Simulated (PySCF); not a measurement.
C$_{3}$H$_{9}$BeNO (SMILES C[O][Be][N](C)C), singlet, geometry from GFN2-xTB (such geometries of metal compounds can be far from the true shape); PySCF with B3LYP/6-31G, IEF-PCM(toluene).

Input for PySCF:
```python
from pyscf import gto, scf, dft, solvent

mol = gto.M(
    atom='''
Be    0.12577778   -0.08912325   -0.34684761
O     0.58033098   -0.40347963   -1.60809221
C     1.03902109   -0.71698390   -2.86196062
H     0.60786503   -0.03707552   -3.60569071
H     2.13147306   -0.63093891   -2.90211335
H     0.75957739   -1.74402313   -3.12484579
N    -0.38082871    0.26301010    1.05145553
C    -1.11072144    1.46241344    1.38395019
C    -0.19708409   -0.55692542    2.22443502
H    -2.10122197    1.21958368    1.79373383
H    -0.57284330    2.05413397    2.13795329
H    -1.24393564    2.07291132    0.49530614
H     0.36280201   -0.01502837    2.99960286
H    -1.16476496   -0.85084980    2.65477798
H     0.35379694   -1.45647850    1.96466765
''',
    basis='6-31g',
    verbose=4,
)

mf = dft.RKS(mol)
mf.xc = 'b3lyp'
mf = mf.PCM()
mf.with_solvent.method = 'IEF-PCM'
mf.with_solvent.eps = 2.3741
mf.with_solvent.vdw_scale = 1.1
mf.kernel()
```

Task: Write the output that PySCF gives for this input, abridged.

Result: 
```
PySCF version 2.14.0

[INPUT] verbose = 4
[INPUT] num. atoms = 15
[INPUT] num. electrons = 46
[INPUT] charge = 0
[INPUT] spin (= nelec alpha-beta = 2S) = 0
[INPUT] symmetry False subgroup None
[INPUT] Mole.unit = angstrom
[INPUT] Symbol           X                Y                Z      unit          X                Y                Z       unit  Magmom
[...]
nuclear repulsion = 205.770226526351
number of shells = 48
number of NR pGTOs = 168
number of NR cGTOs = 72
basis = 6-31g
ecp = {}

******** <class 'pyscf.solvent._attach_solvent.PCMRKS'> ********
method = PCMRKS
initial guess = minao
damping factor = 0
level_shift factor = 0
DIIS = <class 'pyscf.scf.diis.CDIIS'>
diis_start_cycle = 1
diis_space = 8
diis_damp = 0
SCF conv_tol = 1e-09
SCF conv_tol_grad = None
SCF max_cycles = 50
direct_scf = True
direct_scf_tol = 1e-13
XC library pyscf.dft.libxc version 7.1.2
    S. Lehtola, C. Steigemann, M. J. T. Oliveira, and M. A. L. Marques,  SoftwareX 7, 1–5 (2018)
XC functionals = b3lyp
    P. J. Stephens, F. J. Devlin, C. F. Chabalowski, and M. J. Frisch,  J. Phys. Chem. 98, 11623 (1994)
radial grids:
    Treutler-Ahlrichs [JCP 102, 346 (1995); DOI:10.1063/1.469408] (M4) radial grids

becke partition: Becke, JCP 88, 2547 (1988); DOI:10.1063/1.454033
pruning grids: <function nwchem_prune>
grids dens level: 3
symmetrized grids: False
atomic radii adjust function: <function treutler_atomic_radii_adjust>
small_rho_cutoff = 0
******** <class 'pyscf.solvent.pcm.PCM'> (In testing) ********

WARN: PCM is an experimental feature. It is still in testing.
Features and APIs may be changed in the future.

lebedev_order = 29 (302 grids per sphere)
eps = 2.3741
frozen = False
Set gradient conv threshold to 3.16228e-05
Initial guess from minao.
tot grids = 172336
PCM E_diel = -0.00109350647259023
Solvent Energy = -0.00109350647259023
init E= -264.91037015062
[...]
PCM E_diel = -0.00616275979279237
Solvent Energy = -0.00616275979279237
cycle= 1 E= -264.333640118756  delta_E= 0.577  |g|= 0.82  |ddm|=  3.5
[...]
PCM E_diel = -0.00248099768254611
Solvent Energy = -0.00248099768254611
cycle= 2 E= -264.038998782336  delta_E= 0.295  |g|= 1.46  |ddm|= 1.75
[...]
PCM E_diel = -0.00316598997991451
Solvent Energy = -0.00316598997991451
cycle= 3 E= -264.469223035453  delta_E= -0.43  |g|= 0.121  |ddm|= 1.11
[...]
PCM E_diel = -0.00321229438161964
Solvent Energy = -0.00321229438161964
cycle= 4 E= -264.471535140352  delta_E= -0.00231  |g|= 0.0706  |ddm|= 0.168
[...]
PCM E_diel = -0.00309880681770409
Solvent Energy = -0.00309880681770409
cycle= 5 E= -264.472639154849  delta_E= -0.0011  |g|= 0.0141  |ddm|= 0.0635
[...]
PCM E_diel = -0.00308648173350115
Solvent Energy = -0.00308648173350115
cycle= 6 E= -264.472683606939  delta_E= -4.45e-05  |g|= 0.00253  |ddm|= 0.0113
[...]
PCM E_diel = -0.00309150174051105
Solvent Energy = -0.00309150174051105
cycle= 7 E= -264.472685225718  delta_E= -1.62e-06  |g|= 0.00023  |ddm|= 0.00309
[...]
PCM E_diel = -0.00309143806473603
Solvent Energy = -0.00309143806473603
cycle= 8 E= -264.472685243656  delta_E= -1.79e-08  |g|= 2.34e-05  |ddm|= 0.000467
[...]
PCM E_diel = -0.00309149761251513
Solvent Energy = -0.00309149761251513
cycle= 9 E= -264.472685243777  delta_E= -1.2e-10  |g|= 1.51e-05  |ddm|= 3.82e-05
[...]
PCM E_diel = -0.00309143167405331
Solvent Energy = -0.00309143167405331
Extra cycle  E= -264.472685243751  delta_E= 2.57e-11  |g|= 1.83e-05  |ddm|= 2.79e-05
converged SCF energy = -264.472685243751
```
